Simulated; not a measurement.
Program: an electronic-structure code.

Input file:

```yaml
accuracy: low
crystal:
  lattice:
    - [7.67918, 0.0, 0.0]
    - [0.0, 7.67918, 0.0]
    - [0.0, 0.0, 18.79802]
  atoms:
    - { symbol: H, position: [0.409392, 0.0, 0.0531971] }
    - { symbol: H, position: [0.090608, 0.0, 0.0531971] }
    - { symbol: H, position: [0.909392, 0.0, 0.0531971] }
    - { symbol: H, position: [0.590608, 0.0, 0.0531971] }
    - { symbol: H, position: [0.409392, 0.5, 0.0531971] }
    - { symbol: H, position: [0.090608, 0.5, 0.0531971] }
    - { symbol: H, position: [0.909392, 0.5, 0.0531971] }
    - { symbol: H, position: [0.590608, 0.5, 0.0531971] }
    - { symbol: Si, position: [0.25, 0.0, 0.0992392] }
    - { symbol: Si, position: [0.75, 0.0, 0.0992392] }
    - { symbol: Si, position: [0.25, 0.5, 0.0992392] }
    - { symbol: Si, position: [0.75, 0.5, 0.0992392] }
    - { symbol: Si, position: [0.22736858, 0.25401923, 0.16605174] }
    - { symbol: Si, position: [0.75814815, 0.25130837, 0.17287707] }
    - { symbol: Si, position: [0.24384173, 0.75119809, 0.17290584] }
    - { symbol: Si, position: [0.74658822, 0.74901062, 0.16552294] }
    - { symbol: Si, position: [-0.00056261, 0.27255854, 0.24422146] }
    - { symbol: Si, position: [0.49000176, 0.23563601, 0.2275564] }
    - { symbol: Si, position: [-0.02264977, 0.75542758, 0.24433677] }
    - { symbol: Si, position: [0.49174593, 0.73260951, 0.24405311] }
    - { symbol: Si, position: [-0.00156395, 0.01728262, 0.30783882] }
    - { symbol: Si, position: [0.53635478, -0.00501965, 0.30623548] }
    - { symbol: Si, position: [-0.02623776, 0.51806832, 0.326589] }
    - { symbol: Si, position: [0.48806882, 0.46979536, 0.30406068] }
    - { symbol: Si, position: [0.28765708, 0.09343133, 0.34386427] }
    - { symbol: Si, position: [0.76509592, 0.10752754, 0.3806507] }
    - { symbol: Si, position: [0.24129205, 0.39105275, 0.36477031] }
    - { symbol: Si, position: [0.72348929, 0.42157647, 0.38405225] }
    - { symbol: F, position: [0.72291378, 0.01386579, 0.45568154] }
    - { symbol: F, position: [0.27644199, 0.41512833, 0.44903458] }
    - { symbol: F, position: [0.71296428, 0.48805012, 0.46678226] }
basis:
  ecutwfc: 420.0
kpoints:
  mp_grid: { grid: [1, 1, 1] }
hamiltonian:
  xc: pbe
  pseudopotentials: { kind: paw, paw: { folder: soft_1 } }
scf:
  occupations: { method: fermi_dirac, width: 0.02 }
  lower_state_search: "off"
  max_iter: 52
md:
  timestep: 0.5
  n_steps: 25
  ensemble: langevin
  temperature: 1000.0
  initial_velocities: maxwell_boltzmann
  seed: 666701
  nose_hoover: { tau: 50.0, chain_length: 3 }
  constraints: [{ sites: [0, 1, 2, 3, 4, 5, 6, 7, 8, 9, 10, 11] }]
```

Launched with:

```bash
$ dft run input.yaml --threads 1 --pin off --max-ram 3072MiB --backend cpu --events-out ev --progress --plain --runs-dir out
```

Q: What does the program answer?

A: The program refused the input.

```
Error: YAML parse error: error: line 53 column 13: unknown variant `langevin`, expected one of nve, nve_milne, nvt_langevin, nvt_nose_hoover, npt_langevin
  --> <input>:53:13
   |
51 |   timestep: 0.5
52 |   n_steps: 25
53 |   ensemble: langevin
   |             ^ unknown variant `langevin`, expected one of nve, nve_milne, nvt_langevin, nvt_nose_hoover, npt_langevin
54 |   temperature: 1000.0
55 |   initial_velocities: maxwell_boltzmann
```

Cost: the PBE dynamics run behind this (31 atoms in its input) lasted 0.02 s of wall time on one thread of Arm Neoverse V2. The host was shared, so the time is rough. The program was a development build.
